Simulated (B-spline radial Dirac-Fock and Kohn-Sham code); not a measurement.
**Photoelectron lines of Bk⁵⁺ at 3120 eV**

System: the Bk⁵⁺ ion, configuration 1s2 2s2 2p6 3s2 3p6 3d10 4s2 4p6 4d10 4f14 5s2 5p6 5d10 5f6 6s2 6p6.

Model: the independent-particle Dirac-Slater model, thresholds from Dirac-Fock. Program: a radial finite-basis atomic code. The asymmetry parameter β is from the dipole term alone. Kinetic energies are from the vacuum level. Open shells are spread statistically over j, without multiplet splitting.

The last column is dσ/dΩ = σ/(4π) · [1 + β P₂(cos θ)] at θ = 90° from the polarisation vector of linearly polarised light.

| subshell | electrons | binding (eV) | kinetic (eV) | σ (kb) | β | dσ/dΩ (kb/sr) |
| --- | --- | --- | --- | --- | --- | --- |
| 4s | 2 | 1830.6 | 1289.4 | 11.2 | 1.56 | 0.199 |
| 4p1/2 | 2 | 1643.8 | 1476.2 | 12.6 | 1.39 | 0.304 |
| 4p3/2 | 4 | 1329.9 | 1790.1 | 41.3 | 1.37 | 1.04 |
| 4d3/2 | 4 | 1034.8 | 2085.2 | 53.3 | 1.17 | 1.77 |
| 4d5/2 | 6 | 978.2 | 2141.8 | ? | ? | ? |
| 4f5/2 | 6 | 587.9 | 2532.1 | 44.7 | 1.08 | 1.64 |
| 4f7/2 | 8 | 573.0 | 2547.0 | 55.6 | 1.06 | 2.07 |
| 5s | 2 | 479.5 | 2640.5 | 3.68 | 1.64 | 0.0523 |
| 5p1/2 | 2 | 401.9 | 2718.1 | 3.99 | 1.63 | 0.0590 |
| 5p3/2 | 4 | 323.7 | 2796.3 | 11.1 | 1.54 | 0.203 |
| 5d3/2 | 4 | 206.8 | 2913.2 | 11.1 | 1.34 | 0.293 |
| 5d5/2 | 6 | 194.9 | 2925.1 | 15.3 | 1.42 | 0.356 |
| 5f5/2 | 2.57 | 71.58 | 3048.4 | 2.33 | 1.13 | 0.0809 |
| 5f7/2 | 3.43 | 69.87 | 3050.1 | 2.86 | 1.10 | 0.103 |
| 6s | 2 | 123.6 | 2996.4 | 0.863 | 1.66 | 0.0116 |
| 6p1/2 | 2 | 96.64 | 3023.4 | 0.846 | 1.66 | 0.0114 |
| 6p3/2 | 4 | 81.02 | 3039.0 | 2.18 | 1.57 | 0.0376 |

Question: What are σ and β for 4d5/2?

Answer: σ = 75.1 kb, the largest of all subshells and 22 % of the total, and β = 1.31, which gives dσ/dΩ = 2.06 kb/sr.

Values without a named source are computed, but for edge energies of neutral atoms, which are taken from tables.
